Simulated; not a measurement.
All-electron atom: Sm XIII in [Kr] 4d9 4f2 5s2 5p1 (not the ground configuration). Method: scalar-relativistic Kohn-Sham, BLYP, spin-polarised, spherical densities, finite nucleus; open shells are filled with parallel spins first (spin-orbit coupling, left out, can overturn this in heavy ions); Fermi nuclear charge, rms radius 5.0819 fm; computed with a radial shooting solver on a logarithmic mesh with Libxc functionals.

Radial electron density D(r) = 4 pi r^2 rho(r):

```
   r/bohr * D(r) (the largest magnitude, 109, reaches the edge; | marks zero)
 0.001816 |    *
 0.002081 |     *
 0.002384 |      *
 0.002731 |        *
 0.003104 |          *
 0.003556 |            *
 0.004074 |              *
 0.004668 |                 *
 0.005348 |                    *
 0.006127 |                       *
 0.006963 |                           *
 0.007978 |                              *
  0.00914 |                                 *
  0.01047 |                                    *
    0.012 |                                       *
  0.01374 |                                        *
  0.01575 |                                         *
   0.0179 |                                        *
   0.0205 |                                       *
  0.02349 |                                     *
  0.02691 |                                    *
  0.03083 |                                    *
  0.03533 |                                     *
  0.04015 |                                       *
    0.046 |                                           *
   0.0527 |                                                *
  0.06038 |                                                    *
  0.06917 |                                                      *
  0.07925 |                                                     *
  0.09007 |                                                 *
   0.1032 |                                            *
   0.1182 |                                         *
   0.1355 |                                        *
   0.1552 |                                           *
   0.1778 |                                              *
   0.2021 |                                               *
   0.2315 |                                           *
   0.2652 |                                   *
   0.3039 |                          *
   0.3482 |                   *
   0.3989 |                 *
    0.457 |                   *
   0.5194 |                    *
    0.595 |                   *
   0.6817 |               *
    0.781 |          *
   0.8948 |      *
    1.025 |    *
    1.165 |  *
    1.335 | *
    1.529 |*
    1.752 |*
    2.007 *
      2.3 *
    2.614 *
    2.995 *
    3.431 *
```

D(r) has 4 maxima, at r = 0.0157, 0.0703, 0.196, 0.528 bohr, and minima at 0.0303, 0.129, 0.393 bohr, inside which lie 1.95, 11.16, 29.15 electrons.

Time and hardware: the run behind this took 0.29 s (wall time) on one thread (processor not recorded).
